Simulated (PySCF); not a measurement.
Predicted microwave data (CAM-B3LYP/def2-SVPD in PySCF (dipole) on a GFN2-xTB geometry, gas phase) for one isomer of C4H7NO2:

```
Rotational constants : A = 3412, B = 2312, C = 1453 MHz
Dipole components    : |μa| = 2.57 D, |μb| = 3.07 D, |μc| = 2.00 D
Inertial defect      : -18.99 u·Å²
κ                    : -0.12
```

Question: Which candidate fits, each taken in the one conformer that was computed?
A. `[CH2:1]=[C:2]([NH:3][CH:4]=[O:5])[O:6][CH3:7]` with C1–C2–N3–C4 0°, C2–N3–C4–O5 0°, C1–C2–O6–C7 0°
B. `[CH2:1]=[N:2][CH2:3][O:4][C:5]([CH3:6])=[O:7]` with C1–N2–C3–O4 5°, N2–C3–O4–C5 -94°, C3–O4–C5–C6 178°
C. `[H]/[N:1]=[CH:2]\[CH2:3][CH2:4][C:5](=[O:6])[OH:7]` with N1–C2–C3–C4 -117°, C2–C3–C4–C5 70°, C3–C4–C5–O6 36°, C4–C5–O7–H -179°
D. `[CH3:1][O:2][CH:3]([C:4]#[N:5])[O:6][CH3:7]` with C1–O2–C3–C4 -173°, O2–C3–O6–C7 -174°

Answer: D. It is COC(C#N)OC, an asymmetric top, point group C1. The candidates at the same level (rigid rotor, commonest isotopes):

```
          SMILES  A (MHz)  B (MHz)  C (MHz)  μa (D)  μb (D)  μc (D)  Δ (u·Å²)  point group                        rotor
     C=NCOC(C)=O     5328     1709     1660    0.77    2.18    1.27    -86.02           C1  near-prolate asymmetric top
      COC(C#N)OC     3412     2312     1453    2.57    3.07    2.00    -18.99           C1               asymmetric top
     C=C(NC=O)OC     7839     1538     1297    3.13    2.22    0.00     -3.21           Cs  near-prolate asymmetric top
[H]/N=C\CCC(=O)O     4474     1728     1573    1.57    2.63    0.13    -84.15           C1               asymmetric top
```

`C=NCOC(C)=O` has A 56 % too high; `C=C(NC=O)OC` has A 130 % too high; `[H]/N=C\CCC(=O)O` has A 31 % too high. No structure here is proved a minimum.

Timing: 4 timed runs behind this (TDDFT CAM-B3LYP/def2-SVPD; inputs of 14 atoms) took 29 to 85 s of wall time each, on one thread of various AMD EPYC, Arm Neoverse and Intel Xeon processors. The hosts were shared, so the times are rough.
